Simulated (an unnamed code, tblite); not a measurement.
Removing and adding an electron: cis-Cu(acnac)2 (C10H16CuN2O2). The state is a doublet with charge 0. Geometry: PBE-D4/def2-SVP. The unnamed code, gas phase; energy differences of separate SCF runs; the oxidised species is a triplet (the singlet lies 0.40 eV higher at PBE0-D4/def2-TZVP); the reduced species is a singlet (the triplet lies 0.49 eV higher at PBE0-D4/def2-TZVP).

```tsv
atom	x (Å)	y (Å)	z (Å)
Cu1	-0.0038	0.0096	-0.0017
O2	-0.4883	0.8931	-1.6971
C3	-1.0856	0.3748	-2.7029
C4	-1.3152	1.3212	-3.8649
C5	-1.5285	-0.9608	-2.8001
C6	-1.3715	-1.9280	-1.7773
C7	-1.8969	-3.3295	-2.0202
N8	-0.7853	-1.6705	-0.6150
H9	-1.8258	0.8378	-4.7184
H10	-1.9176	2.1864	-3.5199
H11	-0.3413	1.7301	-4.2033
H12	-2.0286	-1.2722	-3.7263
H13	-2.3769	-3.4294	-3.0108
H14	-2.6416	-3.6041	-1.2440
H15	-1.0704	-4.0683	-1.9591
H16	-0.7594	-2.4871	0.0074
O17	0.7037	1.7848	0.4856
C18	1.2939	2.1172	1.5710
C19	1.7237	3.5693	1.6439
C20	1.5607	1.2610	2.6597
C21	1.2027	-0.1088	2.7015
C22	1.5466	-0.9087	3.9430
N23	0.5767	-0.7288	1.7092
H24	2.2486	3.8153	2.5855
H25	2.3841	3.8003	0.7833
H26	0.8321	4.2214	1.5410
H27	2.0782	1.6814	3.5317
H28	2.0992	-0.3069	4.6873
H29	2.1677	-1.7897	3.6775
H30	0.6219	-1.2909	4.4242
H31	0.3970	-1.7200	1.9094
```

The xTB rows come from tblite. Single mean-field runs in def2-TZVP are fitted with def2-universal-jkfit. No other spin state of charge 0 was run. The order of the spin states hangs on the level: the singlet lies 0.19 eV below the triplet at PBE-D4/def2-TZVP, but 0.40 eV above it at PBE0-D4/def2-TZVP. The singlet is doubtful at PBE0-D4/def2-TZVP (restricted singlet with a triplet 0.40 eV lower at the same geometry).

| level | −HOMO (eV) | vertical IE (eV) | −LUMO (eV) | vertical EA (eV) | HOMO–LUMO gap (eV) | IE − EA (eV) | remarks |
| --- | --- | --- | --- | --- | --- | --- | --- |
| GFN1-xTB | – | 12.37 | – | 6.56 | – | 5.81 | – |
| GFN2-xTB | – | 11.77 | – | 5.33 | – | 6.44 | – |
| PBE-D4/def2-TZVP | 4.65 | 6.80 | 3.20 | 0.42 | 1.45 | 6.38 | HOMO above zero (-1 singlet), lower spin may lie lower (+1 triplet), restricted, untested (-1 singlet) |
| PBE0-D4/def2-TZVP | 5.75 | 7.16 | 1.55 | 0.13 | 4.19 | 7.03 | HOMO above zero (-1 singlet) |

Relaxing the oxidised species (PBE-D4/def2-SVP) changes its energy by -0.04 eV at PBE-D4/def2-TZVP, so the adiabatic ionisation energy to this nearest minimum is 6.76 eV. At PBE0-D4/def2-TZVP it is 7.10 eV.  Relaxing the reduced species (PBE-D4/def2-SVP) changes its energy by -0.87 eV at PBE-D4/def2-TZVP, so the adiabatic electron affinity to this nearest minimum is 1.29 eV. At PBE0-D4/def2-TZVP it is 0.97 eV. The highest occupied level of the relaxed charge -1 singlet lies above zero (up to 0.86 eV). By energy differences its removal costs 1.29 eV (each at its own geometry, to the charge 0 doublet, at PBE-D4/def2-TZVP), and other spins of that charge weren't run; self-interaction error and the lack of diffuse functions both raise the level.  Run but left out: HF/def2-TZVP (charge +1 triplet: ⟨S²⟩ 2.31, where a pure state has 2.00); HF/def2-TZVP (charge -1 singlet: restricted singlet with a triplet 1.28 eV lower at the same geometry).   A HOMO above zero means that the electron is unbound at that level or that self-interaction error raises the level; the energy of removing that electron tells which. HOMO and LUMO are the levels of the spin that leaves or enters (xTB has no such levels and no spin-polarisation term). Other spin states of the ions may lie lower, which would lower the ionisation energy or raise the affinity. Raw xTB energy differences between charge states are shifted by several eV; the methods need an empirical correction for them. Sets without diffuse functions give affinities that are too small.

Wall-clock times with 31 atoms in the input: PBE-D4/def2-TZVP single point in the unnamed code (5 runs), 5.5 to 8 s each on one NVIDIA H100 GPU, with 2 threads; PBE0-D4/def2-TZVP single point in the unnamed code (3 runs), 5.5 to 8 s each on one NVIDIA H100 GPU, with 2 threads. They ran on 2 threads of AMD EPYC 7R13, plus one NVIDIA H100 GPU. The times give a sense of scale, and aren't a controlled comparison. The hosts and some GPUs were shared with other jobs. The unnamed code was a development build.
